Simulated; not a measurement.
Ideal-gas functions of `[CH3][V](=[NH])([F])[F]` at 800 K and 1 bar, from a frequency run at PBE0-D4/def2-TZVP.

Molar mass 118.99 g/mol, point group Cs (symmetry number 1), electronic degeneracy 1, moments of inertia 139.436, 145.803, 162.423 u Å². Harmonic wavenumbers (cm⁻¹, unscaled): 137, 176, 181, 226, 250, 267, 373, 527, 580, 587, 688, 759, 807, 1113, 1174, 1409, 1417, 3039, 3147, 3167, 3623.

Use S(trans) = R[1.5 ln M + 2.5 ln T − 1.1517]; rotational temperatures θ = 24.2544 K / I; S(rot) = R[ln(√π/σ · √(T³/θAθBθC)) + 1.5]; for each mode x = 1.438777 ν̃/T, S = R[x/(eˣ − 1) − ln(1 − e⁻ˣ)] and H = RT x/(eˣ − 1); 1 cm⁻¹ = 0.0119627 kJ/mol; R = 8.31446 J/(mol·K).

Problem. By hand: the entropy, in J/(mol·K).

Solution. Translation 189.0. Rotation: θ = 0.1739, 0.1664, 0.1493 K, giving 123.2. Vibration, mode by mode: 19.98, 17.91, 17.68, 15.86, 15.03, 14.49, 11.79, 9.06, 8.33, 8.24, 7.05, 6.34, 5.91, 3.81, 3.49, 2.50, 2.47, 0.23, 0.19, 0.19, 0.09, in all 170.7. Electronic 0.0. Sum 482.9 J/(mol·K).

Problem. By hand: H − E and G − E in kJ/mol, counted from the electronic energy.

Solution. Zero-point energy ½ × 23647 × 0.0119627 = 141.4; thermal vibration 66.0; translation, rotation and pV give 4 RT = 26.6. H − E = 234.0 kJ/mol, and G − E = 234.0 − 800 × 482.9/1000 = -152.3 kJ/mol.

Vibration gives 35 % of the entropy, 20.0 J/(mol·K) of it from the mode under 150 cm⁻¹: soft modes count most, and the harmonic formula is weakest for them. The sum counts one conformer and one mirror image; others add a mixing term.

Wall times of runs on this molecule (9 atoms): PBE0-D4/def2-TZVP relaxation, 20 s; PBE0-D4/def2-TZVP vibrational analysis, 2 min. They ran on 4 threads (processor not recorded). The program was a development build.
